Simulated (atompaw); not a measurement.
## Pseudopotential generation for platinum (Pt): PAW (atompaw), PBEsol, scalar-relativistic.

* Element: platinum
* Generator: atompaw 4.2.0.5
* Type: PAW
* Functional: PBEsol
* Relativity: scalar-relativistic
* Frozen core: [Xe] 4f14
* Valence charge: 10
* Reference configuration: 5d9 6s0 6p0 (charge +1)
* Partial waves: 6s (bound, empty): rc 2.05 bohr; 6s channel at 3.75 Ry: rc 2.05 bohr; 6p (bound, empty): rc 3.00 bohr; 6p channel at 2.2 Ry: rc 3.00 bohr; 5d (bound): rc 3.00 bohr; 5d channel at -0.6 Ry: rc 3.00 bohr
* Local potential: vpsmatchnc scheme with l = 3 at -0.5 Ry, radius 2.55 bohr
* Core correction: smooth core density matched at 2.50 bohr
* Augmentation charge: sinc compensation charge, radius 2.20 bohr; PAW radius 3.00 bohr; waves and projectors: custom polynom vanderbiltortho

All-electron outer shells of the reference configuration (PBEsol, scalar-relativistic, ld1.x):

| shell | level (eV) | outermost node (bohr) | outermost maximum (bohr) |
| --- | --- | --- | --- |
| 5p | -64.33 | 0.53 | 0.98 |
| 5d | -14.33 | 0.57 | 1.26 |
| 6s | -12.89 | 1.14 | 2.30 |
| 6p | -6.56 | 1.35 | 3.06 |

Estimate the cutoffs (Ry, on a coarse ladder) from which the occupation-weighted sum of valence levels, in a spherical-Bessel basis at the reference potential, stays within 10 and 1 mRy of its value at 400 Ry.

12 Ry and 21 Ry.

What does a ghost test show?

Ghost states, extra bound levels that the all-electron valence spectrum of the same l lacks: s at -223.0 eV, p at -192.9 eV. A true bound ghost makes a file unfit for plane-wave use.

Is the overlap operator S = 1 + Σ q|β⟩⟨β| positive definite (Bessel basis up to 400 Ry)?

Yes: its lowest eigenvalue is 0.05 (p channel).

The atompaw run behind this took 30 s (wall time) on one thread (processor not recorded).
